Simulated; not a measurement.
`BNC(=C)C` + H–F → `C=C(C)F` + `BN`  (substitution at a C–N bond)

Calculated with an electronic-structure code (gas phase, PBE0-D4/def2-TZVP geometries, no zero-point term in ΔE). CBS: MP2 limit from def2 TZ/QZ plus the TZ coupled-cluster correction, frozen cores. This one scheme is used for every species. Each species was taken in one conformer, which may not be the lowest.

```tsv
level	ΔE (kJ/mol)
SCS-MP2/def2-QZVPP	28.4
MP2/CBS(def2)	39.3
```

What does CCSD(T)/CBS give? (Estimate.)

The calculation gave: +29.4 kJ/mol. The listed levels differ from it by -1.0, 9.9 kJ/mol.

Largest T1 diagnostic among the species: 0.013.

In def2-TZVPP, CCSD(T) changes the Hartree–Fock value by +24.0 kJ/mol (the triples alone add +3.2 kJ/mol) and MP2 changes it by +33.9 kJ/mol. The D4 term adds +11.2 kJ/mol with B3LYP and +6.2 kJ/mol with PBE0; it sums over pairs of atoms, weighted by their polarisabilities, and B3LYP, whose exchange is more repulsive, gets the larger term.

B3LYP here is the variant with VWN-RPA as its local correlation; programs differ in this.

CCSD(T)/CBS has its own doubt, a few kJ/mol and more with outer-core shells, so smaller differences from it don't rank the levels.

Wall-clock times of runs on species here (2 to 13 atoms): PBE0-D4/def2-TZVPP single point (4 runs), 0.15 to 2.2 s each; CCSD(T)/def2-TZVPP single point (4 runs), 0.25 s to 2.3 min each. They ran on 2 to 4 threads of Arm Neoverse V1 or Arm Neoverse V2 (where recorded). Some hosts were shared, so the times are rough. The program was a development build.
